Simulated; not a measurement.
Reactions of CH6ClNSn, SMILES `[CH3][SnH]([NH2])[Cl]`.

Isolated molecules relaxed with PBE0-D4/def2-TZVP; ΔE leaves out vibrations. CCSD(T)/CBS is the MP2 limit (def2-TZVPP, def2-QZVPP) plus CCSD(T) − MP2 in def2-TZVPP, frozen cores. This one scheme is used for every species. DFT in def2-TZVPP. B3LYP here is the variant with VWN-RPA as its local correlation; programs differ in this. def2 core potentials past Kr. For Br, Ga, Sn outer-core shells are correlated without core-valence functions, which leaves a few kJ/mol of doubt a bond. Scalar relativity is left out up to krypton. Each species was taken in one conformer, which may not be the lowest.

```json
{"reaction": "`[CH3][SnH]([NH2])[Cl]` + `[OH][Ga]([F])[SH]` → `C[O][Ga]([F])[SH]` + `[NH2][SnH2][Cl]`", "CCSD(T)/CBS(def2) (kJ/mol)": "?"}
{"reaction": "`[CH3][SnH]([NH2])[Cl]` + `C#CN` → `C#CNC` + `[NH2][SnH2][Cl]`", "CCSD(T)/CBS(def2) (kJ/mol)": "64"}
{"reaction": "`[CH3][SnH]([NH2])[Cl]` + `C[SiH](S)Cl` → `[CH3][SnH2][Cl]` + `C[Si](N)(S)Cl`", "CCSD(T)/CBS(def2) (kJ/mol)": "-65"}
{"reaction": "`[CH3][SnH]([NH2])[Cl]` + `C=C(F)CF` → `[CH3][SnH]([NH2])[F]` + `C=C(F)CCl`", "CCSD(T)/CBS(def2) (kJ/mol)": "7"}
{"reaction": "`[CH3][SnH]([NH2])[Cl]` + `COC(F)CCl` → `C[O][Sn]([CH3])([NH2])[Cl]` + `FCCCl`", "CCSD(T)/CBS(def2) (kJ/mol)": "?"}
{"reaction": "`[CH3][SnH]([NH2])[Cl]` + `OC(O)Br` → `[CH3][SnH]([NH2])[OH]` + `OC(Cl)Br`", "CCSD(T)/CBS(def2) (kJ/mol)": "79"}
```

(1) Fill in the missing values. (Estimate.)

Largest T1 diagnostic: 0.014, for `[OH][Ga]([F])[SH]`.

Results:

(1) The calculation gave: `[CH3][SnH]([NH2])[Cl]` + `[OH][Ga]([F])[SH]` → `C[O][Ga]([F])[SH]` + `[NH2][SnH2][Cl]`: +96.3 kJ/mol; `[CH3][SnH]([NH2])[Cl]` + `COC(F)CCl` → `C[O][Sn]([CH3])([NH2])[Cl]` + `FCCCl`: -67.1 kJ/mol.

Wall times of runs on species here (6 to 14 atoms): PBE0-D4/def2-TZVPP single point (18 runs), 0.6 to 12 s each on 2 to 4 threads, plus one NVIDIA H100 GPU for one of the runs; PBE0-D4/def2-TZVP vibrational analysis (11 runs), 15 s to 6.2 min each on 2 to 4 threads, plus one NVIDIA H100 GPU for one of the runs. They ran on various AMD EPYC, Arm Neoverse and Intel Xeon processors (where recorded). Some hosts and some GPUs were shared, so the times are rough. The program was a development build.
